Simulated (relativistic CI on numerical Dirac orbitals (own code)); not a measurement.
# Electric-dipole transitions in Bh XLVII

These numbers are calculated, not measured: Dirac-Coulomb-Breit CI, separate exchange-only KLI orbitals for each configuration, model QED, unscaled Slater integrals (own radial code, finite nucleus).

Configurations in the expansion (outside the closed core [Kr]): 4d¹⁰4f¹⁴5s, 4d¹⁰4f¹⁴5p, 4d¹⁰4f¹⁴5d, 4d¹⁰4f¹³5s², 4d¹⁰4f¹⁴5f, 4d¹⁰4f¹²5s5p², 4d¹⁰4f¹⁴5g, 4d¹⁰4f¹³5s5p, 4d¹⁰4f¹³5p², 4d¹⁰4f¹²5s²5p, 4d¹⁰4f¹²5s5d², 4d¹⁰4f¹³5p5d, 4d¹⁰4f¹⁴6s, 4d¹⁰4f¹³5s5d, 4d⁹4f¹⁴5s², 4d¹⁰4f¹²5s²5d. Levels of other configurations are missing.

```csv
λ vac (Å),Lower,Upper,A (s⁻¹),log gf,S velocity/length
22.205,4d¹⁰4f¹³5s² ²F°5/2 [5],4d⁹4f¹⁴5s² ²D3/2 [148],8.27e+12,0.39,0.84
25.450,4d¹⁰4f¹³5s² ²F°7/2 [4],4d⁹4f¹⁴5s² ²D5/2 [80],5.79e+12,0.53,0.83
33.533,4d¹⁰4f¹³5s5p ⁴D7/2 [6],4d¹⁰4f¹³5s5d ⁴F°7/2 [60],2.53e+12,0.53,1.00
33.681,4d¹⁰4f¹³5s5p ⁴D7/2 [6],4d¹⁰4f¹³5s5d ²H°9/2 [59],2.02e+12,0.54,1.02
33.776,4d¹⁰4f¹³5s5p ²G7/2 [12],4d¹⁰4f¹³5s5d ²G°7/2 [89],2.04e+12,0.45,1.00
33.798,4d¹⁰4f¹³5s5p ²G7/2 [8],4d¹⁰4f¹³5s5d ²G°7/2 [65],2.48e+12,0.53,1.01
33.801,4d¹⁰4f¹³5s5p ⁴G5/2 [10],4d¹⁰4f¹³5s5d ⁴H°7/2 [79],2.81e+12,0.58,1.02
33.814,4d¹⁰4f¹³5s5p ²D5/2 [13],4d¹⁰4f¹³5s5d ²G°7/2 [89],2.01e+12,0.44,1.02
33.848,4d¹⁰4f¹³5s5p ²G9/2 [7],4d¹⁰4f¹³5s5d ⁴G°9/2 [64],1.95e+12,0.53,1.00
33.853,4d¹⁰4f¹³5s5p ²G7/2 [8],4d¹⁰4f¹³5s5d ⁴G°9/2 [64],2.11e+12,0.56,1.03
33.895,4d¹⁰4f¹³5p² ²F°7/2 [16],4d¹⁰4f¹³5p5d ²F7/2 [133],5.11e+12,0.85,0.95
33.905,4d¹⁰4f¹³5p² ²F°5/2 [17],4d¹⁰4f¹³5p5d ²F5/2 [158],4.30e+12,0.65,0.95
33.910,4d¹⁰4f¹³5s5p ⁴D7/2 [6],4d¹⁰4f¹³5s5d ⁴P°5/2 [58],2.55e+12,0.42,1.02
33.931,4d¹⁰4f¹³5s5p ²D5/2 [9],4d¹⁰4f¹³5s5d ²F°5/2 [63],3.23e+12,0.52,1.01
34.076,4d¹⁰4f¹³5s5p ²G7/2 [12],4d¹⁰4f¹³5s5d ²H°9/2 [85],4.21e+12,0.86,1.02
34.108,4d¹⁰4f¹³5s5p ²G9/2 [7],4d¹⁰4f¹³5s5d ⁴H°11/2 [62],4.25e+12,0.95,1.03
34.114,4d¹⁰4f¹³5p² ²F°7/2 [16],4d¹⁰4f¹³5p5d ²G9/2 [132],4.90e+12,0.93,0.97
34.137,4d¹⁰4f¹³5p² ²F°5/2 [17],4d¹⁰4f¹³5p5d ⁴H7/2 [154],4.74e+12,0.82,0.97
34.181,4d¹⁰4f¹³5p² ²F°7/2 [16],4d¹⁰4f¹³5p5d ²D5/2 [131],4.87e+12,0.71,0.98
34.182,4d¹⁰4f¹³5s5p ²D5/2 [9],4d¹⁰4f¹³5s5d ²P°3/2 [61],4.31e+12,0.48,1.03
34.364,4d¹⁰4f¹³5s5p ²G7/2 [8],4d¹⁰4f¹³5s5d ²H°9/2 [59],1.19e+12,0.32,1.02
34.546,4d¹⁰4f¹⁴5p ²P°1/2 [2],4d¹⁰4f¹⁴5d ²D3/2 [11],3.41e+12,0.39,1.02
38.836,4d¹⁰4f¹³5s5p ⁴G11/2 [18],4d¹⁰4f¹³5p² ⁴G°11/2 [171],1.76e+12,0.68,1.02
39.003,4d¹⁰4f¹³5s5p ⁴D7/2 [6],4d¹⁰4f¹³5p² ²G°7/2 [41],1.08e+12,0.29,1.01
39.399,4d¹⁰4f¹³5s² ²F°7/2 [4],4d¹⁰4f¹³5s5p ²F7/2 [25],3.11e+12,0.76,1.01
39.410,4d¹⁰4f¹³5s5p ⁴D7/2 [6],4d¹⁰4f¹³5p² ⁴F°9/2 [36],1.60e+12,0.57,1.00
39.420,4d¹⁰4f¹³5s² ²F°5/2 [5],4d¹⁰4f¹³5s5p ²F5/2 [33],3.12e+12,0.64,1.01
39.609,4d¹⁰4f¹³5s5p ²G9/2 [7],4d¹⁰4f¹³5p² ²G°9/2 [43],9.20e+11,0.34,1.01
39.680,4d¹⁰4f¹³5s² ²F°5/2 [5],4d¹⁰4f¹³5s5p ²G7/2 [32],3.03e+12,0.76,1.01
39.725,4d¹⁰4f¹³5s² ²F°7/2 [4],4d¹⁰4f¹³5s5p ²G9/2 [24],3.04e+12,0.86,1.01
39.816,4d¹⁰4f¹³5s5p ²F7/2 [25],4d¹⁰4f¹³5p² ²F°7/2 [177],2.54e+12,0.68,1.02
39.842,4d¹⁰4f¹³5s² ²F°7/2 [4],4d¹⁰4f¹³5s5p ²D5/2 [23],2.71e+12,0.59,0.97
39.890,4d¹⁰4f¹³5s² ²F°5/2 [5],4d¹⁰4f¹³5s5p ²D3/2 [31],2.77e+12,0.42,0.96
40.103,4d¹⁰4f¹³5s5p ²G9/2 [7],4d¹⁰4f¹³5p² ²H°11/2 [38],1.46e+12,0.63,1.01
40.107,4d¹⁰4f¹³5s5p ²G7/2 [12],4d¹⁰4f¹³5p² ²H°9/2 [46],1.46e+12,0.55,1.01
40.365,4d¹⁰4f¹⁴5s ²S1/2 [1],4d¹⁰4f¹⁴5p ²P°3/2 [3],2.17e+12,0.33,0.99
40.709,4d¹⁰4f¹³5s5p ²G7/2 [32],4d¹⁰4f¹³5p² ²G°9/2 [192],2.62e+12,0.81,1.01
40.759,4d¹⁰4f¹³5s5p ²G9/2 [24],4d¹⁰4f¹³5p² ⁴G°11/2 [171],2.56e+12,0.88,1.00
55.277,4d¹⁰4f¹⁴5d ²D3/2 [11],4d¹⁰4f¹⁴5f ²F°5/2 [34],1.25e+12,0.54,1.01
62.687,4d¹⁰4f¹⁴5d ²D5/2 [15],4d¹⁰4f¹⁴5f ²F°7/2 [35],9.81e+11,0.66,1.01
63.042,4d¹⁰4f¹³5s5p ⁴F9/2 [22],4d¹⁰4f¹³5s5d ⁴G°11/2 [92],6.88e+11,0.69,1.01
63.124,4d¹⁰4f¹³5s5p ⁴G11/2 [18],4d¹⁰4f¹³5s5d ⁴H°13/2 [88],8.33e+11,0.84,1.01
63.128,4d¹⁰4f¹³5s5p ²G9/2 [28],4d¹⁰4f¹³5s5d ²H°11/2 [107],8.32e+11,0.78,1.01
65.041,4d¹⁰4f¹⁴5p ²P°3/2 [3],4d¹⁰4f¹⁴5d ²D5/2 [15],7.90e+11,0.48,1.00
65.445,4d¹⁰4f¹³5s5p ²G9/2 [24],4d¹⁰4f¹³5s5d ²H°11/2 [96],6.65e+11,0.71,1.00
```

Terms are leading LS components. Brackets give the number of a level in order of energy, since labels repeat. The list gives strong lines, with weight on those to low levels, among the lowest 200 of 1620 levels, so that lines to higher ones, which can be the strongest, are missing. Levels whose partners in the same complex of configurations lie outside the list can be far off, and so can their lines. Rates are taken at the computed energies, electric ones in the length gauge. A velocity-to-length ratio far from 1 marks an uncertain rate.

At this charge energies of transitions that change n are usually good to better than 1 %, and those within a shell (Δn = 0) to a few per cent.

LS names give the leading component of a level, which can be under half, so a name can repeat, a term be missing and a line seem to break the LS rules.

Time and hardware: the calculation behind this needed 2.7 s of wall time on one thread (processor not recorded).
